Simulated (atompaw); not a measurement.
## Pseudopotential generation for Sb (Z = 51): PAW (atompaw), LDA (PW92), scalar-relativistic.

Sb (Z = 51), PAW, made with atompaw 4.2.0.5 (LDA (PW92), scalar-relativistic). Core [Kr] 4d10, reference 5s2 5p3. Waves: 5s (bound): rc 1.95 bohr; 5s channel at 1.75 Ry: rc 2.35 bohr; 5p (bound): rc 2.35 bohr; 5p channel at 3.85 Ry: rc 2.35 bohr. Local part: bessel scheme, radius 1.95 bohr. Core correction: smooth core density matched at 1.65 bohr. Augmentation charge: besselshape compensation charge, radius 2.10 bohr; PAW radius 2.35 bohr; waves and projectors: custom rrkj gramschmidtortho.

All-electron outer shells of the reference configuration (LDA (PW92), scalar-relativistic, ld1.x):

```tsv
shell	level (eV)	outermost node (bohr)	outermost maximum (bohr)
4p	-101.61	0.39	0.76
4d	-33.56	0.38	0.84
5s	-13.09	0.95	1.88
5p	-4.99	1.04	2.32
```

**Question.** Does the generator finish with these settings?

**Answer.** No. atompaw 4.2.0.5 stopped with "atompaw: The overlap operator has at least one negative eigenvalue!": the overlap operator built from these waves and projectors is not positive definite.

The atompaw run behind this lasted 5.8 s of wall time on one thread (processor not recorded).
